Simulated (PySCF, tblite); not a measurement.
Isomers of C4H12O2Si3. Level: GFN2-xTB in tblite, geometry and Hessian alike; calculated harmonic values, unscaled, isolated species. Errors from tens to a few hundred cm⁻¹ against measured bands are possible. Modes of hydrogen on silicon can be 10 to 20 % off. One conformer each.

Electronic energies: PBE0/pcSseg-1 single points on the GFN2-xTB geometries (PySCF, gas phase).

```
                                   SMILES  electronic energy, lowest = 0 (kJ/mol)
           C=C(OC=O)[SiH2]C([SiH3])[SiH3]                                   359.8
           C/C(=C/C=O)[SiH2]O[SiH2][SiH3]                                   205.8
O=C(O)[C@@H]([SiH3])[Si@@H]1C[C@H]1[SiH3]                                   343.4
        C/C(=C/C(=O)O)[SiH]([SiH3])[SiH3]                                   295.5
            C#C[Si@@]([SiH3])(OC)O[SiH2]C                                   177.6
              CC#C[Si@H](O[SiH3])O[SiH2]C                                     0.0
         C=C[SiH2]C([SiH3])([SiH3])C(=O)O                                   331.0
```

Q: How do GFN2-xTB zero-point energies change the relative energies?

A: 
```tsv
SMILES	ZPE (kJ/mol)	of it from modes above 1550 cm⁻¹	electronic (kJ/mol)	with ZPE, lowest = 0 (kJ/mol)	lowest mode (cm⁻¹)	rings
CC#C[Si@H](O[SiH3])O[SiH2]C	369.9	203.2	0.0	0.0	14i	0
C#C[Si@@]([SiH3])(OC)O[SiH2]C	372.5	207.2	177.6	180.1	8i	0
C/C(=C/C=O)[SiH2]O[SiH2][SiH3]	366.4	201.5	205.8	202.3	19i	0
C/C(=C/C(=O)O)[SiH]([SiH3])[SiH3]	365.5	203.7	295.5	291.0	46	0
C=C[SiH2]C([SiH3])([SiH3])C(=O)O	357.6	204.1	331.0	318.6	12i	0
O=C(O)[C@@H]([SiH3])[Si@@H]1C[C@H]1[SiH3]	367.8	198.4	343.4	341.3	27	1
C=C(OC=O)[SiH2]C([SiH3])[SiH3]	358.5	198.9	359.8	348.3	21	0
```

The zero-point energies span 14.9 kJ/mol, from `C=C[SiH2]C([SiH3])([SiH3])C(=O)O` to `C#C[Si@@]([SiH3])(OC)O[SiH2]C`. Slightly imaginary modes are left out of the zero-point energy: `CC#C[Si@H](O[SiH3])O[SiH2]C` 14.0i, 6.7i cm⁻¹, `C#C[Si@@]([SiH3])(OC)O[SiH2]C` 8.2i cm⁻¹, `C/C(=C/C=O)[SiH2]O[SiH2][SiH3]` 19.3i cm⁻¹ and `C=C[SiH2]C([SiH3])([SiH3])C(=O)O` 12.4i cm⁻¹. The order is unchanged.

Q: And how do the electronic energies of GFN2-xTB itself compare?

A: `CC#C[Si@H](O[SiH3])O[SiH2]C` 0.0; `C#C[Si@@]([SiH3])(OC)O[SiH2]C` 261.8; `C/C(=C/C=O)[SiH2]O[SiH2][SiH3]` 248.0; `C/C(=C/C(=O)O)[SiH]([SiH3])[SiH3]` 485.7; `C=C[SiH2]C([SiH3])([SiH3])C(=O)O` 495.3; `O=C(O)[C@@H]([SiH3])[Si@@H]1C[C@H]1[SiH3]` 546.8; `C=C(OC=O)[SiH2]C([SiH3])[SiH3]` 525.4 kJ/mol, lowest = 0. Against the energies above, taken from the same isomer `CC#C[Si@H](O[SiH3])O[SiH2]C`, the largest difference is 203.4 kJ/mol.

Wall-clock times with 21 atoms in the input: PBE0/pcSseg-1 NMR shielding in PySCF (7 runs), 99 s to 2.1 min each. They ran on one thread of Arm Neoverse N1. The times give a sense of scale. The hosts were shared with other jobs.
